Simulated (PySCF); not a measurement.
Values are calculated unless marked as measured or tabulated.
C4H12As

C4H12As is a small molecule, neutral, doublet. The structure, one conformer, was relaxed in the gas phase by PBE0-D3(BJ)/def2-SVP. No frequency run checks that it is a minimum.

SMILES: C[As](C)(C)C

```xyz
17

As    0.467   -0.208   -0.147
C    -1.115   -1.078    0.608
C     1.436    0.013    1.717
C    -0.131    1.654   -0.211
C    -0.070   -0.642   -2.151
H    -1.300   -0.716    1.629
H    -0.950   -2.165    0.644
H    -1.995   -0.877   -0.019
H     0.774    0.546    2.418
H     1.670   -0.993    2.092
H     2.365    0.577    1.555
H     0.727    2.305   -0.433
H    -0.890    1.790   -0.992
H    -0.550    1.948    0.762
H     0.079   -1.719   -2.315
H     0.596   -0.068   -2.811
H    -1.122   -0.364   -2.317
```
(Å; atoms numbered from 1)

EPR values by unrestricted B3LYP, IGLO-III on C, def2-TZVP-core on As, pcH-1 on H (-core: s and p functions uncontracted, three tight s functions added).

(1) Predict g and the largest hyperfine couplings. Where does the spin sit?

(2) How do the isotropic couplings move with BHandHLYP?

## Answers

(1) g = 2.0005, 2.0050, 2.0115. The spin sits on C5 (34 %, bonded to 1 As + 3 H), As1 (34 %, bonded to 4 C), C3 (33 %, bonded to 1 As + 3 H) by Mulliken populations.
```csv
atom,isotope,isotropic (MHz),"dipolar, principal values (MHz)"
As1,75As,1326.4,"-118.4, -35.9, 154.4"
C5,13C,254.5,"-28.8, -27.7, 56.6"
C3,13C,250.6,"-28.1, -26.9, 55.0"
H9,1H,25.2,"-13.9, -0.9, 14.7"
H17,1H,24.2,"-14.2, -0.9, 15.1"
H15,1H,-21.2,"-14.0, -3.7, 17.7"
```

(2) As1 1326.4 to 1315.2 MHz, C5 254.5 to 274.0 MHz, C3 250.6 to 269.4 MHz, H9 25.2 to 22.8 MHz.

Hyperfine couplings lack scalar relativity, which matters from Cu on.

The 2 runs behind this took 6.2 min in all, one thread each of Arm Neoverse V1 on a shared host, launched as `OMP_NUM_THREADS=1 python cluster_run.py task.json out`.
